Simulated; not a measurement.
Reactions of C10H10O2 (`CC(=O)CC(=O)c1ccccc1`).

Computed with an electronic-structure code on PBE0-D4/def2-TZVP structures; ΔE is electronic, products minus reactants. CCSD(T)/CBS adds triple-zeta CCSD(T) − MP2 to the extrapolated MP2 energy (def2 sets, frozen cores). This one scheme is used for every species. Functionals use def2-TZVPP. One conformer a species, not always the lowest.

| reaction | PBE-D4 (kJ/mol) | PBE0-D4 (kJ/mol) | r2SCAN-D4 (kJ/mol) | ωB97M-V (kJ/mol) | CCSD(T)/CBS(def2) (kJ/mol) |
| --- | --- | --- | --- | --- | --- |
| `CC(=O)CC(=O)c1ccccc1` + CH₄ → toluene + `CC(=O)CC=O` | 53 | 51 | 56 | 48 | 49 |
| `CC(=O)CC(=O)c1ccccc1` + `C#N` → `N#Cc1ccccc1` + `CC(=O)CC=O` | 3 | 4 | 5 | 9 | 11 |
| `CC(=O)CC(=O)c1ccccc1` + `CC(C)C` → `CC(=O)CC(=O)CC(C)C` + benzene | 20 | 18 | 20 | 13 | 14 |
| `CC(=O)CC(=O)c1ccccc1` + `CC=C(C)C` → `CC(=O)CCC=C(C)C` + `O=Cc1ccccc1` | 26 | 23 | 26 | 21 | 20 |

Largest T1 diagnostic: 0.015, for `CC(=O)CC=O`.

Wall-clock times of runs on species here: PBE0-D4/def2-TZVP vibrational analysis (7 runs), 1.7 s to 3.7 min each. They ran on 2 to 4 threads of various AMD EPYC, Arm Neoverse and Intel Xeon processors (where recorded), plus one NVIDIA H100 GPU for 2 of the runs. Some shared hosts and GPUs; development build.
